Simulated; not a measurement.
`OC(=S)[O][GeH3]` + `O=C(O)C[SiH3]` → `O=C(O)[CH2][GeH3]` + `OC(=S)O[SiH3]`  (redistribution)

Isolated molecules relaxed with PBE0-D4/def2-TZVP; ΔE leaves out vibrations. CBS: MP2 limit from def2 TZ/QZ plus the TZ coupled-cluster correction, frozen cores. DFT in def2-TZVPP. B3LYP here is the variant with VWN-RPA as its local correlation; programs differ in this. For Ge outer-core shells are correlated without core-valence functions, which leaves a few kJ/mol of doubt a bond. Scalar relativity is left out up to krypton. Each species was taken in one conformer, which may not be the lowest.

```
             level  ΔE (kcal/mol)  difference from CCSD(T)/CBS
         r2SCAN-D4          -13.5                          0.8
           PBE0-D4          -13.5                          0.8
          B3LYP-D4          -13.1                          1.2
           ωB97X-V          -12.6                          1.7
           ωB97M-V          -13.2                          1.1
            B2PLYP          -13.2                          1.1
               PBE          -12.7                          1.6
              PBE0          -13.3                          1.0
             B3LYP          -12.7                          1.6
     HF/def2-TZVPP          -12.4                          1.9
SCS-MP2/def2-TZVPP          -13.7                          0.6
CCSD(T)/def2-TZVPP          -13.6                          0.7
    MP2/def2-QZVPP          -14.9                         -0.6
SCS-MP2/def2-QZVPP          -14.0                          0.3
     MP2/CBS(def2)          -15.2                         -0.9
    CCSD/CBS(def2)          -14.2                          0.1
       CCSD(T)/CBS          -14.3                            0
```

Largest T1 diagnostic among the species: 0.016.

In def2-TZVPP, CCSD(T) changes the Hartree–Fock value by −1.2 kcal/mol (the triples alone add −0.0 kcal/mol) and MP2 changes it by −2.2 kcal/mol.

CCSD(T)/CBS has its own doubt, a few kJ/mol and more with outer-core shells, so smaller differences from it don't rank the levels.

Wall times of runs on species here (9 to 11 atoms): PBE0-D4/def2-TZVPP single point (4 runs), 1.9 to 3.5 s each; B3LYP-D4/def2-TZVPP single point (4 runs), 3.1 to 4.9 s each; wB97X-V/def2-TZVPP single point (4 runs), 4.4 to 8.5 s each; wB97M-V/def2-TZVPP single point (4 runs), 6 to 12 s each; PBE0-D4/def2-TZVP relaxation (4 runs), 16 to 52 s each; CCSD(T)/def2-TZVPP single point (4 runs), 80 s to 3.7 min each. They ran on 4 threads of various Arm Neoverse and Intel Xeon processors. The hosts were shared, and the program was a development build.
